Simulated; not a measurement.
Results of a calculation; reference values are marked as such.
Problem. All-electron atom: Mt I in [Rn] 5f14 6d9 (a chosen configuration; the ground configuration is not known). Code: a radial shooting solver on a logarithmic mesh with Libxc functionals. Model: scalar-relativistic Kohn-Sham, SCAN, spin-polarised, spherical densities, finite nucleus; open shells are filled with parallel spins first (spin-orbit coupling, left out, can overturn this in heavy ions); meta-GGA in the generalised Kohn-Sham scheme; Fermi nuclear charge, rms radius 6.02 fm (estimated from 0.836 A^(1/3) + 0.57 fm). Some entries of the table are withheld. Estimate them.

| orbital | occ. | eigenvalue (eV) | <r> (bohr) | <1/r> (bohr^-1) |
|---|---|---|---|---|
| 1s up | 1 | -178639.8 | 0.01033 | 174.5 |
| 1s down | 1 | -178639.8 | 0.01033 | 174.5 |
| 2s up | 1 | -35920.15 | 0.04333 | 41.25 |
| 2s down | 1 | -35920.13 | 0.04333 | 41.25 |
| 2p up | 3 | -27504.83 | 0.04306 | 30.23 |
| 2p down | 3 | -27504.81 | 0.04306 | 30.23 |
| 3s up | 1 | -9564.652 | 0.1128 | 14.81 |
| 3s down | 1 | -9564.645 | 0.1128 | 14.81 |
| 3p up | 3 | -7304.640 | 0.1216 | 11.82 |
| 3p down | 3 | -7304.631 | 0.1216 | 11.82 |
| 3d up | 5 | -5846.376 | 0.1120 | 10.67 |
| 3d down | 5 | -5846.359 | 0.1120 | 10.67 |
| 4s up | 1 | -2691.565 | 0.2409 | 6.472 |
| 4s down | 1 | -2691.536 | 0.2409 | 6.472 |
| 4p up | 3 | -1958.244 | 0.2680 | 5.353 |
| 4p down | 3 | -1958.223 | 0.2680 | 5.353 |
| 4d up | 5 | -1400.387 | 0.2769 | 4.795 |
| 4d down | 5 | -1400.361 | 0.2769 | 4.795 |
| 4f up | 7 | -871.8280 | 0.2640 | 4.438 |
| 4f down | 7 | -871.8013 | 0.2640 | 4.438 |
| 5s up | 1 | -672.4467 | 0.4795 | 3.039 |
| 5s down | 1 | -672.3640 | 0.4795 | 3.039 |
| 5p up | 3 | -431.8367 | 0.5503 | 2.520 |
| 5p down | 3 | -431.7749 | 0.5503 | 2.520 |
| 5d up | 5 | -231.1828 | 0.6237 | 2.149 |
| 5d down | 5 | -231.1238 | 0.6236 | 2.149 |
| 6s up | 1 | (1) | 1.005 | 1.347 |
| 6s down | 1 | (2) | 1.004 | 1.349 |
| 6p up | 3 | -48.1967 | 1.273 | 1.024 |
| 6p down | 3 | -47.6982 | 1.273 | 1.024 |
| 5f up | 7 | -47.3855 | 0.7758 | 1.680 |
| 5f down | 7 | -47.2628 | 0.7749 | 1.682 |
| 6d up | 5 | -4.6505 | (3) | 0.6307 |
| 6d down | 4 | -4.1837 | (4) | 0.6291 |

Solution. 
(1) 6s up eigenvalue (eV): -108.4225
(2) 6s down eigenvalue (eV): -108.0317
(3) 6d up <r> (bohr): 2.069
(4) 6d down <r> (bohr): 2.080

The calculation behind this took 0.31 s on one thread (processor not recorded).
